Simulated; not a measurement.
All-electron atom: the ytterbium ion Yb+ in [Xe] 4f14 6s1. Calculated with a radial shooting solver on a logarithmic mesh with Libxc functionals: scalar-relativistic Kohn-Sham, PBE, spin-unpolarised, spherical densities, finite nucleus; Fermi nuclear charge, rms radius 5.3108 fm.

Unscreened Slater integrals over Kohn-Sham orbitals (hartree).

\begin{tabular}{lr}
integral & value \\ \hline
F0(6s,6s) & 0.25438 \\
F0(6s,4f) & 0.33184 \\
G3(6s,4f) & 0.011943 \\
F0(6s,5p) & 0.31739 \\
G1(6s,5p) & 0.024910 \\
F0(6s,5s) & 0.32268 \\
G0(6s,5s) & 0.012460 \\
F0(4f,4f) & 1.2136 \\
F2(4f,4f) & 0.55889 \\
F4(4f,4f) & 0.34748 \\
F6(4f,4f) & 0.24913 \\
F0(4f,5p) & 0.74883 \\
F2(4f,5p) & 0.24974 \\
G2(4f,5p) & 0.13508 \\
G4(4f,5p) & 0.10190 \\
F0(4f,5s) & 0.85938 \\
G3(4f,5s) & 0.16056 \\
F0(5p,5p) & 0.62338 \\
F2(5p,5p) & 0.33333 \\
F0(5p,5s) & 0.67492 \\
G1(5p,5s) & 0.44502 \\
F0(5s,5s) & 0.74492 \\
\end{tabular}

The calculation behind this needed 0.21 s on one thread (processor not recorded).
